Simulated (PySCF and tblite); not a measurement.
C6H7F, numbered as in [CH:1]#[C:2]/[CH:3]=[C:4](\[F:5])[CH2:6][CH3:7].

The ensemble was built from 60 distance-geometry starts (ETKDG, MMFF94s, GFN2-xTB) and rests on GFN2-xTB geometries. Weights use B3LYP-D3(BJ)/def2-SVP (IEF-PCM, dimethylsulfoxide) energies plus GFN2-xTB zero-point and thermal terms (modes under about 100 cm⁻¹ blended into free rotors). Symmetry numbers and mirror images are counted. Conformers within 2.5 kcal/mol (GFN2-xTB free energy) were kept, 5 at most. Couplings: B3LYP/6-31G* with pcJ-1 on H, F (gas phase; spin-dipole term only for pairs with B, N, F, Si or P). Couplings are for ¹⁹F, ¹H. H–H couplings come out 0.1 to 0.9 Hz lower than with pcJ-1 on all atoms. (PySCF 2.14, tblite 0.8.)

Torsions listed: F5–C4–C6–C7. Of a mirror pair one member is shown.

```csv
conformer,shape,weight %
1,71°,53.8
2,180°,46.2
```

Question: Give the couplings in each conformer and the averages at 298.15 K (pairs that fast motion interchanges averaged).

Answer: 
```tsv
coupling	pairs	1	2	average (Hz)
³J(H3,F5)	1	26.9	28.4	27.6
³J(F5,H6)	2	19.5	0.7	10.8
²J(H6,H6)	1	-13.8	-20.7	-17.0
³J(H6,H7)	6	7.6	7.5	7.6
²J(H7,H7)	3	-13.9	-14.1	-14.0
```

Computed couplings to fluorine can be off by tens of per cent at such levels.

Timing: the calculation behind this (14 atoms in its input) took 82 s (wall time) on one thread of Intel Xeon 6975P-C. The host was shared with other jobs, which can slow a run.
